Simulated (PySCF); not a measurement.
Several orderings of computed values.

Species are written as SMILES; each is one conformer at its optimised geometry, gas phase, non-relativistic unless stated. Electronic properties by PySCF.

Dipoles, sizes and rotational constants follow the conformer. The torsions of the flexible species, by atom-mapped SMILES:
- `[CH3:1][CH2:2][SiH2:3][C@H:4]([CH3:5])[SiH2:6]`: C1–C2–Si3–C4 51°, C2–Si3–C4–C5 176°
- `[CH3:1][C+:2]([CH3:3])[CH:4]([CH3:5])[CH3:6]`: C1–C2–C4–C5 162°
- `[CH3:1][C:2]([NH2:3])[CH:4]=[C:5]1[CH:6]=[CH:7]1`: C1–C2–C4–C5 179°, H–N3–C2–C1 -165°, H–N3–C2–C1 -34°
- `[CH3:1][CH:2][SiH2:3][C@@H:4]([CH3:5])[SiH3:6]`: C1–C2–Si3–C4 -78°, C2–Si3–C4–C5 -64°
- `[CH3:1][O:2][c:3]1[cH:4][cH:5][cH:6][cH:7][c:8]1[SH+:9]`: C1–O2–C3–C4 0°, H–S9–C8–C7 180°
- `[CH:1]#[C:2][C:3]([CH2:4][CH3:5])[N:6]=[CH2:7]`: C2–C3–C4–C5 -101°, C2–C3–N6–C7 26°

(1) Rank by smallest rotational constant, highest first (GFN2-xTB).
A. `C[C+](C)C(C)C`
B. `C[C]1CC(C#N)C1` [radical]
C. `CC[SiH2][C@H](C)[SiH2]` [radical]
D. `C[C](N)C=C1C=C1` [radical]
E. `[H]/[C]=C1/C/C(=N\[H])[C@@H]1C` [radical]
F. `C[CH][SiH2][C@@H](C)[SiH3]` [radical]

(2) Rank by isotropic g value, lowest first (unrestricted B3LYP/pcH-1, mean-field spin–orbit at GFN2-xTB geometries).
A. `CC[SiH2][C@H](C)[SiH2]` [radical]
B. `C[CH][SiH2][C@@H](C)[SiH3]` [radical]
C. `C#C[C](CC)N=C` [radical]
D. `COC1=CC=CC=C1[SH+]` [radical]

Answers

(1) A (2.167 GHz), E (1.725 GHz), B (1.554 GHz), D (1.290 GHz), F (1.194 GHz), C (1.143 GHz).

(2) C (2.00235), B (2.00264), A (2.00347), D (2.00668).

Time and hardware: 8 timed runs behind this (inputs of 15 to 19 atoms) took 47 s to 2.7 min of wall time each (median 51 s), on one thread of various Arm Neoverse and Intel Xeon processors. The hosts were shared with other jobs, which can slow a run.
